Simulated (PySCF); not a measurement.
# Rn⁵⁹⁺ (radon, charge +59) across methods

[Ar] 3d9, 2D determinant. Calculation: PySCF 2.14, in an even-tempered Gaussian basis (16 s from 16 bohr⁻², ratio 2.5; 10 p from 20 bohr⁻², ratio 2.5; 7 d from 20 bohr⁻², ratio 2.5; 4 f from 84 bohr⁻², ratio 2.7; 3 g from 130 bohr⁻², ratio 2.7); the non-relativistic Hamiltonian (point nucleus).

| method | E (hartree) | mean ε 3p β (eV) | mean ε 3d α (eV) | mean ε 3d β (eV) | Σ⟨r²⟩ (bohr²) | ⟨S²⟩ |
| --- | --- | --- | --- | --- | --- | --- |
| r2SCAN | -18902.33 | -6692.0 | -6284.7 | -6276.7 | 0.5397 | 0.750 |
| TPSS | -18901.61 | -6682.0 | -6276.4 | -6269.0 | 0.5400 | 0.750 |
| B97-3 | -18901.41 | -6706.4 | -6300.6 | -6292.4 | 0.5396 | 0.750 |
| PBE0 | -18901.54 | -6704.3 | -6298.4 | -6290.3 | 0.5398 | 0.750 |
| LDA | -18891.15 | -6677.6 | -6275.5 | -6267.7 | 0.5402 | 0.750 |
| PBE | -18901.13 | -6679.6 | -6276.5 | -6269.1 | 0.5399 | 0.750 |
| UHF | -18901.21154 | -6775.9 | -6362.0 | -6351.8 | 0.5395 | 0.750 |

A non-relativistic calculation at this Z misses sizeable relativistic shifts. Spin-orbit coupling, absent here, splits the open shell strongly.
